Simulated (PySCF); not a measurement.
Job file and geometry (Å, from GFN2-xTB) of an NMR shielding run on `B(C#C)CB(F)Br`, C$_{3}$H$_{4}$B$_{2}$BrF, PySCF 2.14.0, density-fitted response routines, GIAO PBE0/pcSseg-1 NMR shielding, non-relativistic, gas phase; density fitting, a coarse starting grid and PySCF grid level 2 are the driver's defaults:

```
$ OMP_NUM_THREADS=1 python probes_run.py task.json out

{"job": {"kind": "nmr", "xc": "PBE0", "basis": "pcSseg-1"}, "charge": 0, "multiplicity": 1}
C      1.732896     1.999333    -0.164600
C      1.388420     0.847971    -0.056302
B      0.911266    -0.567001     0.069846
C     -0.459799    -0.841514     0.831869
B     -1.615317    -0.565097    -0.191817
F     -2.089342    -1.525334    -0.961031
Br    -2.363007     1.139846    -0.467165
H      2.038944     3.001018    -0.262275
H      1.503323    -1.445044    -0.428416
H     -0.541014    -0.167970     1.686209
H     -0.500947    -1.873537     1.180133
```

Q: Write the output of this run.

A: 
```
coarse grid: 48424 points
cycle   1  E = -2839.4775065796  dE = -3.986e-01  |g| = 8.819e-01  |ddm| = 3.158e+00
cycle   2  E = -2839.4383421225  dE =  3.916e-02  |g| = 8.451e-01  |ddm| = 9.893e-01
cycle   3  E = -2839.5397599716  dE = -1.014e-01  |g| = 2.725e-01  |ddm| = 6.456e-01
cycle   4  E = -2839.5510422464  dE = -1.128e-02  |g| = 1.087e-01  |ddm| = 2.092e-01
cycle   5  E = -2839.5538074368  dE = -2.765e-03  |g| = 3.511e-02  |ddm| = 8.858e-02
cycle   6  E = -2839.5540688260  dE = -2.614e-04  |g| = 5.266e-03  |ddm| = 2.435e-02
cycle   7  E = -2839.5540752535  dE = -6.428e-06  |g| = 9.447e-04  |ddm| = 5.044e-03
final grid: 102208 points
cycle   8  E = -2839.5540858037  dE =  2.116e-08  |g| = 1.031e-03  |ddm| = 1.738e-03
cycle   9  E = -2839.5540856934  dE =  1.103e-07  |g| = 1.235e-03  |ddm| = 1.655e-03
cycle  10  E = -2839.5540860426  dE = -3.492e-07  |g| = 1.355e-04  |ddm| = 9.157e-04
cycle  11  E = -2839.5540860453  dE = -2.705e-09  |g| = 2.488e-05  |ddm| = 8.219e-05
cycle  12  E = -2839.5540860454  dE = -1.082e-10  |g| = 1.174e-05  |ddm| = 2.240e-05
converged SCF energy = -2839.5540860454

GIAO shielding tensors (ppm)
atom      isotropic    diamagn.    paramagn.     s11        s22        s33       span
  0 C       45.485     261.523    -216.038      1.300     23.566    111.589    110.290
  1 C       87.066     255.700    -168.634    -19.438    -13.541    294.176    313.615
  2 B       32.139     193.247    -161.108    -40.974      8.353    129.040    170.014
  3 C      142.192     257.657    -115.466     77.592    155.381    193.602    116.010
  4 B       51.990     190.945    -138.955      9.207     71.785     74.980     65.773
  5 F      162.518     464.609    -302.091      1.639    100.727    385.189    383.550
  6 Br    2240.779    3125.375    -884.597   1653.516   2398.151   2670.668   1017.152
  7 H       26.536      33.258      -6.722     24.448     25.444     29.716      5.268
  8 H       24.877      28.787      -3.911     21.523     25.684     27.422      5.900
  9 H       29.078      31.568      -2.490     26.654     27.745     32.835      6.182
 10 H       28.837      29.667      -0.830     26.168     26.730     33.613      7.445
```

Relativistic effects, spin–orbit coupling among them, are left out; they matter for Br and for the light atoms bonded to it.

Size and cost of the density-fitted run: 163 basis functions, 31 s wall time on 1 thread of an Arm Neoverse V1, shared host; peak memory 0.71 GiB.
